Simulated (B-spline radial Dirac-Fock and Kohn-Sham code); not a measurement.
The computed values come from a radial B-spline solver: multi-electron Dirac-Fock with separately optimised hole states, Breit and Lamb-shift corrections added in first order. Free neutral atoms.

Problem. Order these X-ray lines by photon energy, lowest first.
A. Am Mγ
B. Fr Mζ2
C. Au Mβ
D. Ir Mα2
E. Te Lβ3
F. Fr Mα2

Solution. D (1979.6 eV), B (2122.6 eV), C (2206.8 eV), F (2738.1 eV), A (3871.4 eV), E (4124.3 eV).
